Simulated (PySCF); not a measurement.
C₃H₂N, SMILES `C=[C]C#N` (charge 0, multiplicity 2)

Method: PySCF with PBE-D3(BJ)/def2-TZVP // r2SCAN-D4/def2-TZVP.

```yaml
highest_occupied_spin_orbital: -5.80 eV
dipole_moment: 3.87 D
total_energy: -4626.39 eV
cost: about 110 core-seconds (a rough figure)
```

```xyz
6

C     -1.0893     0.2050     0.0866
C      0.1813    -0.0291     0.2421
C      1.4736    -0.2765     0.4004
N      2.6246    -0.4951     0.5415
H     -1.8131    -0.6050     0.0039
H     -1.4812     1.2200     0.0332
```
Charge 0, spin multiplicity 2.
